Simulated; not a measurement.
`CCOCF` + `CCO` → `CCOCOCC` + H–F  (substitution at a C–F bond)

Program: an electronic-structure code. Geometries: PBE0-D4/def2-TZVP. ΔE: electronic, gas phase. CCSD(T)/CBS adds triple-zeta CCSD(T) − MP2 to the extrapolated MP2 energy (def2 sets, frozen cores). This one scheme is used for every species. Functionals use def2-TZVPP. One conformer a species, not always the lowest.

| species | ωB97X-V energy (Eh) |
| --- | --- |
| `CCOCF` | -293.62082 |
| `CCO` | -155.05506 |
| `CCOCOCC` | -348.22117 |
| H–F | -100.45411 |

(1) Work out ΔE.

Largest T1 diagnostic among the species: 0.011.

Answers

(1) ΔE = (-348.22117) + (-100.45411) − (-293.62082) − (-155.05506) = 0.00060 Eh = +0.02 eV. CCSD(T)/CBS gives -0.08 eV.

In def2-TZVPP, CCSD(T) changes the Hartree–Fock value by −0.27 eV (the triples alone add −0.04 eV) and MP2 changes it by −0.32 eV. The D4 term adds −0.15 eV with B3LYP and −0.09 eV with PBE0; it sums over pairs of atoms, weighted by their polarisabilities, and B3LYP, whose exchange is more repulsive, gets the larger term.

B3LYP here is the variant with VWN-RPA as its local correlation; programs differ in this.

Wall-clock times of runs on species here: PBE0-D4/def2-TZVP vibrational analysis (3 runs), 1.2 s to 1.7 min each. They ran on 2 to 4 threads of Arm Neoverse V2 (where recorded). Some shared hosts; development build.
